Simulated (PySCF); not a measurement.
An unknown gives this computed stick spectrum. Method used: TDDFT CAM-B3LYP/def2-SVPD, vertical, gas phase, core orbitals frozen in the response in PySCF 2.14.0, density-fitted response routines. Geometries: GFN2-xTB, one conformer each.

| state | E (eV) | f |
| --- | --- | --- |
| S1 | 6.33 | 0.247 |
| S2 | 6.61 | 0.0035 |
| S3 | 6.78 | 0.017 |
| S4 | 7.40 | 0.044 |
| S5 | 7.52 | 0.012 |
| S6 | 7.91 | 0.0009 |
| S7 | 7.96 | 0.0043 |
| S8 | 8.13 | 0.011 |

Orbital energies (eV): HOMO-3 -11.58, HOMO-2 -10.65, HOMO-1 -9.70, HOMO -8.27, LUMO 1.05, LUMO+1 1.46, LUMO+2 1.92.

Task: Which structure fits? All have the formula C5H7NO.
A. `CC(=O)NC1=CC1`
B. `C#CC(=O)N(C)C`
C. `CCC1=NC=CO1`
D. `O=CN[C@H]1C=CC1`
E. `C=CNC(=O)C=C`

Result: C. Its S1, at 6.33 eV, is the highest among the candidates; the nearest of the others has S1 at 5.78 eV. S1 is HOMO→LUMO (89%). Löwdin shares by element: HOMO carbon 69% or more, nitrogen 11% (atoms not listed hold the other 19%); LUMO carbon 30% or more, oxygen 16%, nitrogen 11% (atoms not listed hold the other 43%). At the same level the other candidates give, for their lowest levels:
- `C#CC(=O)N(C)C`: 4.97 eV (f 0.000); 5.98 eV (f 0.206); 6.02 eV (f 0.000); 6.27 eV (f 0.030); 6.76 eV (f 0.034); T1 4.35 eV; HOMO -8.62, LUMO 0.20 eV
- `CC(=O)NC1=CC1`: 5.41 eV (f 0.001); 5.59 eV (f 0.228); 5.87 eV (f 0.000); 6.76 eV (f 0.001); 7.04 eV (f 0.025); T1 3.88 eV; HOMO -7.73, LUMO 0.79 eV
- `C=CNC(=O)C=C`: 4.77 eV (f 0.000); 5.23 eV (f 0.448); 6.16 eV (f 0.005); 6.39 eV (f 0.376); 6.96 eV (f 0.109); T1 3.69 eV; HOMO -8.08, LUMO -0.43 eV
- `O=CN[C@H]1C=CC1`: 5.78 eV (f 0.002); 6.49 eV (f 0.042); 6.91 eV (f 0.054); 7.10 eV (f 0.037); 7.28 eV (f 0.236); T1 4.35 eV; HOMO -8.68, LUMO 0.94 eV

Shape of the structure used: `[CH3:1][CH2:2][c:3]1[n:4][cH:5][cH:6][o:7]1`: C1–C2–C3–N4 -93°.
Triplets come from the Tamm–Dancoff approximation.

Run times: 5 timed runs behind this (TDDFT CAM-B3LYP/def2-SVPD; inputs of 14 atoms) took 31 to 82 s of wall time each (median 36 s), on one thread of Arm Neoverse V1 or Intel Xeon at 2.5 GHz (where recorded). Some hosts were shared with other jobs, which can slow a run.
